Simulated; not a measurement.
Values are calculated unless marked as measured or tabulated.
All-electron atom: S+ in [Ne] 3s1.5 3p3 4s0.5 (fractional occupations, a model configuration). Code: a radial shooting solver on a logarithmic mesh with Libxc functionals. Model: Dirac Kohn-Sham, LDA (Slater exchange, Perdew-Wang correlation), spin-unpolarised, spherical densities, finite nucleus; open shells are shared between the two j in proportion to 2j + 1; Fermi nuclear charge, rms radius 3.2611 fm.

Normalised radial functions P(r) = r R(r) (large component), r in bohr:

```
   r/bohr * 2p1/2, o 3s1/2, + 4s1/2 (the largest magnitude, 1.44, reaches the edge; | marks zero, & curves that meet)
 0.005345                             &o
 0.007016                             *&
 0.009136                             *+o
  0.01199                             *+o
  0.01562                             |& o
   0.0205                             |& o
  0.02669                             |&  o
  0.03503                             | & o
  0.04598                             | + &
  0.05987                             | + o *
  0.07859                             |+ o    *
   0.1023                             |+o         *
   0.1343                             &               *
   0.1749                          o +|                    *
   0.2296                       o   + |                        *
   0.2989                     o    +  |                          *
   0.3924                      o   +  |                         *
    0.515                          o +|                     *
   0.6707                             |+ o            *
   0.8803                             |   +    *o
    1.146                             |   *+         o
    1.505                             |*  +           o
    1.959                             &            o
    2.572                        +    *      o
    3.348                    +        *  o
    4.395                   +         *o
    5.769                      +      &
    7.512                         +   &
     9.86                            +&
    12.84                             &
```

2p1/2: eigenvalue -173.21 eV, 0 radial nodes, <r> = 0.441 bohr, 90 % of the charge inside 0.736 bohr. 3s1/2: eigenvalue -30.526 eV, 2 radial nodes at r = 0.129, 0.600 bohr, <r> = 1.61 bohr, 90 % of the charge inside 2.42 bohr. 4s1/2: eigenvalue -6.671 eV, 3 radial nodes at r = 0.129, 0.584, 1.95 bohr, <r> = 4.56 bohr, 90 % of the charge inside 6.65 bohr.

Run time: the calculation behind this needed 0.09 s on one thread (processor not recorded).
